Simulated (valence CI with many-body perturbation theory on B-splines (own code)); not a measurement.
**Lv¹⁰²⁺: one-electron terms**

Computed by relativistic CI+MBPT: four valence electrons over a frozen Dirac-Fock core [Ne], a basis of 11 s, 11 p, 10 d, 8 f, 5 g, 2 h functions for each j, with the one-electron correlation potential Σ1 (screened to all orders), the two-electron term Σ2, the three-electron term Σ3, Breit, model QED; selected single and double excitations, second order for the rest, scaled by the run's own slope (own B-spline code, finite nucleus).

The last digits are not significant, and no measured levels were compared; by estimate large intervals hold to a few tenths of a per cent, small ones and those within an open d or f shell to about a per cent. Among the levels kept, up to 1100 cm⁻¹ of a level comes from second order outside the variational space, and about a tenth of that is noise between levels of different J, which matters for small intervals. The start configuration was taken from a lighter ion of the sequence.

These are the spectroscopic orbitals of the CI (the correlating ones are not listed), shaped by the core and the other valence electrons. h is the expectation value of the core's Dirac-Fock operator, without the valence repulsion; Σ1 is computed up to l = 3 at one energy for each symmetry, that of its lowest orbital but kept below the first core excitation, so for empty shells it is not the orbital's own correlation shift; Breit and QED include the response of the core.

```tsv
Orbital	h (hartree)	Σ1 (cm⁻¹)	Breit (cm⁻¹)	QED (cm⁻¹)	⟨r⟩ (bohr)
3s1/2	-828.38	-11022	296730	241510	0.09495
4s1/2	-437.87	-3616	108816	93586	0.1820
5s1/2	-269.09	-1641	50211	44911	0.2985
6s1/2	-181.66	-887	27535	24886	0.4440
7s1/2	-130.73	-534	16700	15182	0.6187
8s1/2	-98.521	-347	10881	9928	0.8224
3p1/2	-817.47	-15850	502794	73309	0.08684
4p1/2	-433.49	-5256	184800	27702	0.1747
5p1/2	-266.96	-2412	83418	13282	0.2919
6p1/2	-180.47	-1311	45800	7358	0.4381
7p1/2	-130	-792	27801	4490	0.6134
8p1/2	-98.042	-515	18124	2937	0.8178
3p3/2	-676.97	-8430	167253	64262	0.1079
4p3/2	-376.57	-3171	67122	26466	0.2034
5p3/2	-238.69	-1540	41823	13310	0.3281
6p3/2	-164.49	-865	23769	7602	0.4820
7p3/2	-120.11	-535	14772	4738	0.6650
8p3/2	-91.507	-353	9803	3150	0.8769
3d3/2	-664.58	-12196	167196	1154	0.09067
4d3/2	-371.86	-3697	64870	1693	0.1872
5d3/2	-236.39	-1686	31806	1102	0.3128
6d3/2	-163.19	-922	17891	703	0.4676
7d3/2	-119.31	-561	11055	465	0.6515
3d5/2	-640.01	-8170	78276	10702	0.09621
4d5/2	-361.24	-2417	28745	5397	0.1941
5d5/2	-230.92	-1104	14743	2940	0.3213
6d5/2	-160.03	-607	8265	1750	0.4776
7d5/2	-117.32	-371	5103	1118	0.6632
4f5/2	-359.1	-2456	5923	-1336	0.1671
5f5/2	-229.85	-1221	4144	-648	0.2949
6f5/2	-159.42	-695	2463	-361	0.4518
7f5/2	-116.94	-433	1645	-222	0.6379
4f7/2	-354.49	-2088	2353	1086	0.1706
5f7/2	-227.47	-1024	1611	591	0.2989
6f7/2	-158.03	-579	903	354	0.4565
7f7/2	-116.07	-360	601	228	0.6432
5g7/2	-227.29		135	-404	0.2613
6g7/2	-157.93		134	-236	0.4190
7g7/2	-116		100	-149	0.6060
5g9/2	-225.92		44.9	315	0.2639
6g9/2	-157.12		44.3	184	0.4219
7g9/2	-115.49		31.0	116	0.6092
6h9/2	-157.11				0.3738
6h11/2	-156.58				0.3759
```

Among the shells of the start configuration 3s2 3p2, Σ1 is largest in size for 3p1/2, where it is 0.0088 % of h.

Lowest root of each symmetry, sizes in configuration state functions:

```tsv
J	Parity	Roots	Reference	Variational	Second order	Change by selected CI (cm⁻¹)	Change by second order (cm⁻¹)
0	even	16	59	27155	39815	-33343	0
1	even	26	127	31996	163947	-26271	-117
2	even	35	160	31996	355702	-26591	-306
3	even	21	116	31997	271956	-29361	-272
4	even	14	69	31994	220601	-24564	-371
5	even	3	25	31992	70002	-22738	-40
6	even	1	6	20655	73035	-29498	-20
0	odd	11	56	25616	24919	-22357	-1
1	odd	27	147	32000	174411	-28698	-125
2	odd	29	174	31998	291813	-26620	-224
3	odd	21	141	32000	272216	-28147	-331
4	odd	11	84	31998	192800	-21388	-261
5	odd	3	36	31998	70138	-31047	-53
6	odd	1	11	19169	71764	-24120	-20
```

Run time: the calculation behind this needed 2.2 min of wall time on one thread of Arm Neoverse V1. The host was shared with other jobs.
